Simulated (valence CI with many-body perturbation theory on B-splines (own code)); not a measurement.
E1 transitions of Db⁷⁴⁺

Calculated by relativistic CI+MBPT: three valence electrons over a frozen Dirac-Fock core [Ar] 3d10, radial functions for each j: 11 s, 11 p, 9 d, 7 f, 5 g, 2 h, 1 i, with the one-electron correlation potential Σ1 (screened to all orders), the two-electron term Σ2, the three-electron term Σ3, Breit, model QED; selected single and double excitations, second order for the rest (own B-spline code, finite nucleus).

The last digits are not significant, and no measured levels were compared; by estimate large intervals hold to a few tenths of a per cent, small ones and those within an open d or f shell to about a per cent.

Lines 201 to 250 of 281 in falling wavelength, among levels below 2125.1 eV, chosen from the strongest by gf and those to the six lowest levels. Wavelengths and rates use the calculated energies. Electric multipoles are in the length gauge, E1 and E2 with the static RPA response of the core. Weak lines are less certain than strong ones. Lines between different terms over intervals too small for the method are left out, as are lines whose strength nearly cancels. The highest levels of a list are the least certain.

Levels are named by their leading jj configuration (3d3/2^4 stands for four electrons in 3d with j = 3/2), which in mixed levels can hold well under half, so a name can repeat and another be missing. Letters in brackets count levels of one name in rising energy.

```csv
λ vac (nm),Upper,Lower,A (s⁻¹),S (a.u.)
1.339,(4p1/2^2 4f7/2) J=7/2,(4s 4p1/2 4p3/2) J=5/2,2.78e+10,2.63e-04
1.338,(4s 4p3/2 4d3/2) J=5/2 [a],(4s 4p1/2 4p3/2) J=5/2,1.18e+13,8.37e-02
1.331,(4s 4p3/2 4d3/2) J=3/2 [b],(4s 4p1/2 4p3/2) J=1/2,9.60e+12,4.47e-02
1.329,(4s 4p3/2 4d3/2) J=7/2,(4s 4p1/2 4p3/2) J=5/2,1.49e+13,1.38e-01
1.328,(4s 4d3/2^2) J=1/2,(4s 4p1/2 4d3/2) J=3/2 [b],2.15e+13,4.97e-02
1.327,(4s 4p3/2 4d3/2) J=3/2 [b],(4s 4p1/2 4p3/2) J=3/2 [b],1.08e+13,4.96e-02
1.326,(4p1/2 4p3/2 4d3/2) J=3/2 [b],(4p1/2^2 4p3/2) J=3/2,2.26e+13,1.04e-01
1.323,(4p1/2 4p3/2 4d3/2) J=5/2 [b],(4p1/2^2 4p3/2) J=3/2,1.38e+13,9.46e-02
1.322,(4s 4p1/2 4d3/2) J=1/2,(4s 4p1/2^2) J=1/2,2.03e+13,4.64e-02
1.322,(4s 4d3/2^2) J=3/2,(4s 4p1/2 4d3/2) J=5/2,1.25e+12,5.70e-03
1.322,(4p1/2 4p3/2 4d3/2) J=1/2 [b],(4p1/2^2 4p3/2) J=3/2,1.74e+13,3.97e-02
1.321,(4s 4d3/2^2) J=1/2,(4s 4p1/2 4d3/2) J=1/2,1.37e+13,3.11e-02
1.319,(4s 4p3/2 4d3/2) J=3/2 [a],(4s 4p1/2 4p3/2) J=3/2 [a],1.33e+13,6.03e-02
1.318,(4s^2 4d3/2) J=3/2,(4s^2 4p1/2) J=1/2,2.23e+13,1.01e-01
1.318,(4s 4p3/2 4d3/2) J=1/2 [a],(4s 4p1/2 4p3/2) J=3/2 [a],1.40e+13,3.17e-02
1.318,(4s 4p3/2 4d3/2) J=1/2 [b],(4s 4p1/2 4p3/2) J=1/2,1.68e+13,3.80e-02
1.317,(4s 4p3/2 4d3/2) J=5/2 [b],(4s 4p1/2 4p3/2) J=3/2 [b],1.20e+13,8.12e-02
1.317,(4s 4p3/2 4d3/2) J=5/2 [a],(4s 4p1/2 4p3/2) J=3/2 [a],6.99e+12,4.73e-02
1.316,(4s 4p1/2 4d3/2) J=3/2 [b],(4s 4p1/2^2) J=1/2,2.51e+13,1.13e-01
1.314,(4s 4p3/2 4d3/2) J=1/2 [b],(4s 4p1/2 4p3/2) J=3/2 [b],1.19e+12,2.66e-03
1.307,(4s 4d3/2^2) J=5/2,(4s 4p1/2 4d3/2) J=5/2,1.58e+13,1.04e-01
1.302,(4s 4d3/2^2) J=3/2,(4s 4p1/2 4d3/2) J=3/2 [a],1.58e+13,6.89e-02
1.301,(4s 4p3/2 4d3/2) J=3/2 [b],(4s 4p1/2 4p3/2) J=5/2,5.40e+10,2.35e-04
1.292,(4s 4p3/2 4d3/2) J=5/2 [b],(4s 4p1/2 4p3/2) J=5/2,6.88e+11,4.39e-03
1.287,(4s 4d3/2^2) J=5/2,(4s 4p1/2 4d3/2) J=3/2 [a],6.77e+11,4.28e-03
1.281,(4s 4p3/2 4d3/2) J=3/2 [b],(4s 4p1/2 4p3/2) J=3/2 [a],1.93e+11,8.00e-04
1.272,(4s 4p3/2 4d3/2) J=5/2 [b],(4s 4p1/2 4p3/2) J=3/2 [a],4.50e+09,2.75e-05
1.269,(4s 4p3/2 4d3/2) J=1/2 [b],(4s 4p1/2 4p3/2) J=3/2 [a],9.80e+08,1.98e-06
1.200,(4s 4p3/2 4d5/2) J=5/2 [a],(4s 4p1/2 4p3/2) J=3/2 [b],6.25e+10,3.20e-04
1.188,(4s 4p3/2 4d5/2) J=3/2 [a],(4s 4p1/2 4p3/2) J=3/2 [b],1.42e+11,4.71e-04
1.179,(4s 4p3/2 4d5/2) J=5/2 [a],(4s 4p1/2 4p3/2) J=5/2,1.39e+11,6.76e-04
1.170,(4s 4p3/2 4d5/2) J=7/2 [a],(4s 4p1/2 4p3/2) J=5/2,3.29e+11,2.08e-03
1.168,(4s 4p3/2 4d5/2) J=1/2,(4s 4p1/2 4p3/2) J=3/2 [b],2.54e+11,3.99e-04
1.167,(4s 4p3/2 4d5/2) J=3/2 [a],(4s 4p1/2 4p3/2) J=5/2,3.27e+09,1.03e-05
1.165,(4s 4p1/2 4d5/2) J=3/2,(4s 4p1/2^2) J=1/2,6.15e+11,1.92e-03
1.163,(4s 4p3/2 4d5/2) J=5/2 [a],(4s 4p1/2 4p3/2) J=3/2 [a],7.16e+08,3.33e-06
1.161,(4s 4p3/2 4d5/2) J=3/2 [b],(4s 4p1/2 4p3/2) J=3/2 [b],2.78e+08,8.58e-07
1.156,(4s 4p3/2 4d5/2) J=7/2 [b],(4s 4p1/2 4p3/2) J=5/2,5.55e+10,3.39e-04
1.156,(4s 4p3/2 4d5/2) J=5/2 [b],(4s 4p1/2 4p3/2) J=3/2 [b],1.11e+11,5.06e-04
1.151,(4s 4p3/2 4d5/2) J=3/2 [a],(4s 4p1/2 4p3/2) J=3/2 [a],8.27e+10,2.49e-04
1.141,(4s 4p3/2 4d5/2) J=3/2 [b],(4s 4p1/2 4p3/2) J=5/2,7.85e+10,2.30e-04
1.136,(4s 4p3/2 4d5/2) J=5/2 [b],(4s 4p1/2 4p3/2) J=5/2,7.06e+10,3.07e-04
1.133,(4s 4p3/2 4d5/2) J=1/2,(4s 4p1/2 4p3/2) J=3/2 [a],4.37e+09,6.26e-06
1.126,(4s 4p3/2 4d5/2) J=3/2 [b],(4s 4p1/2 4p3/2) J=3/2 [a],1.15e+10,3.25e-05
1.121,(4s 4p3/2 4d5/2) J=5/2 [b],(4s 4p1/2 4p3/2) J=3/2 [a],5.38e+10,2.25e-04
0.9610,(4p1/2 4p3/2 4d3/2) J=5/2 [a],(4s^2 4p3/2) J=3/2,3.32e+08,8.73e-07
0.9581,(4p1/2 4p3/2 4d3/2) J=3/2 [a],(4s^2 4p3/2) J=3/2,3.20e+08,5.55e-07
0.9576,(4p1/2 4p3/2 4d3/2) J=1/2 [a],(4s^2 4p3/2) J=3/2,2.50e+07,2.16e-08
0.9481,(4p1/2^2 4d3/2) J=3/2,(4s^2 4p1/2) J=1/2,6.41e+09,1.08e-05
0.9377,(4p1/2 4p3/2 4d3/2) J=3/2 [b],(4s^2 4p3/2) J=3/2,7.64e+09,1.24e-05
```

The run behind this took 94 s on one thread of Arm Neoverse V2. The host was shared, so the time is rough.
